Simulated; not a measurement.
Reaction (ligand exchange at a Zn–Cl bond): `C[N](C)[Zn][Cl]` + `O[SiH3]` → `C[N](C)[Zn][O][SiH3]` + HCl

Calculated with an electronic-structure code (gas phase, PBE0-D4/def2-TZVP geometries, no zero-point term in ΔE). CCSD(T)/CBS adds triple-zeta CCSD(T) − MP2 to the extrapolated MP2 energy (def2 sets, frozen cores). This one scheme is used for every species. DFT in def2-TZVPP. Scalar relativity is left out up to krypton. Each species was taken in one conformer, which may not be the lowest.

`C[N](C)[Zn][Cl]`:

```xyz
11

C    -0.586   -0.877   -0.833
N    -0.111    0.123    0.085
C     1.317    0.086    0.257
Zn   -1.188    1.287    0.936
Cl   -2.439    2.642    1.923
H    -0.336   -1.895   -0.494
H    -0.144   -0.754   -1.835
H    -1.672   -0.832   -0.950
H     1.656   -0.887    0.647
H     1.657    0.853    0.957
H     1.846    0.254   -0.694
```

`O[SiH3]`:

Cartesian coordinates in Å:
```
O 0.769 0.979 -0.304
Si -0.348 -0.169 0.082
H 1.684 0.708 -0.375
H -0.387 -1.260 -0.931
H -1.653 0.529 0.120
H -0.065 -0.786 1.407
```

`C[N](C)[Zn][O][SiH3]`:

Cartesian coordinates in Å:
```
C -1.012 -0.037 -2.162
N -0.218 -0.612 -1.109
C -0.243 -2.050 -1.120
Zn 0.486 0.351 0.234
O 1.277 1.310 1.482
Si 1.082 1.870 2.990
H -0.966 1.054 -2.149
H -0.658 -0.366 -3.152
H -2.074 -0.324 -2.090
H -1.261 -2.452 -0.988
H 0.138 -2.448 -2.073
H 0.378 -2.469 -0.324
H -0.360 2.042 3.341
H 1.751 3.192 3.129
H 1.678 0.939 3.991
```

HCl:

Cartesian coordinates in Å:
```
Cl -0.419 -0.435 0.210
H 0.419 0.435 -0.210
```

CCSD(T)/CBS gives +17.3 kcal/mol.

Task: Another level gave +17.0 kcal/mol. Which?
A. BLYP-D4/def2-TZVPP
B. r2SCANh-D4/def2-TZVPP
C. HF/def2-TZVPP
D. B2PLYP/def2-TZVPP

Result: D. B2PLYP 17.0, r2SCANh-D4 18.1, BLYP-D4 15.9, HF/def2-TZVPP 20.9 kcal/mol.

Task: What do rigid-rotor, harmonic-oscillator terms from PBE0-D4/def2-TZVP frequencies (298.15 K, 1 bar) make of the CCSD(T)/CBS value? (Estimate.)

Result: the program gave: ΔZPE = -2.3 kcal/mol, ΔH = +15.8 kcal/mol, ΔS = 12 J/(mol·K), ΔG = +15.0 kcal/mol. Modes under 50 cm⁻¹ make the entropy rough.

Largest T1 diagnostic among the species: 0.015.

Leaving LDA and LC-ωPBE aside and taking each functional with its dispersion term where it has one, the values, not all of them listed here, spread over 2.9 kcal/mol, from BLYP-D4 to r2SCAN0-D4. LDA lies −0.9 kcal/mol from PBE without D4. In def2-TZVPP, CCSD(T) changes the Hartree–Fock value by −5.1 kcal/mol (the triples alone add −0.5 kcal/mol) and MP2 by −5.1 kcal/mol.

Wall-clock times of runs on species here (2 to 15 atoms): BLYP-D4/def2-TZVPP single point (4 runs), 0.2 to 2.9 s each on 2 to 8 threads, plus one NVIDIA H100 GPU for one of the runs; r2SCAN0-D4/def2-TZVPP single point (4 runs), 0.55 to 4 s each on 2 to 8 threads, plus one NVIDIA H100 GPU for one of the runs; LC-wPBE/def2-TZVPP single point (2 runs), 1.9 to 4 s each on 2 to 8 threads, plus one NVIDIA H100 GPU for one of the runs; PBE0-D4/def2-TZVP vibrational analysis (4 runs), 1.5 s to 2.9 min each on 2 to 8 threads, plus one NVIDIA H100 GPU for one of the runs. They ran on AMD EPYC 7R13 or Arm Neoverse V2 (where recorded). Some hosts and some GPUs were shared, and the program was a development build.
